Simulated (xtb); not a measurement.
H$_{2}$N, doublet, from a rough starting geometry.

Here is a job for xtb.
```
$ xtb mol.xyz --gfn 2 --uhf 1 --opt vtight --json

# file mol.xyz
3

N      0.01210741     0.43600674     0.13534617
H     -0.82209470    -0.13455527    -0.03787442
H      0.83709960    -0.23903275    -0.03287195
```

Q: What does this run give for the dipole moment, total energy at the end of the optimisation?

A: 
```yaml
dipole_moment: 1.86 D
total_energy_at_the_end_of_the_optimisation: -3.8089 Eh
```
Both values belong to a smeared state: xtb's default electronic temperature leaves 1.90 and 1.10 electrons in the two highest occupied levels, which lie close together, instead of the 2 and 1 of a pure doublet.
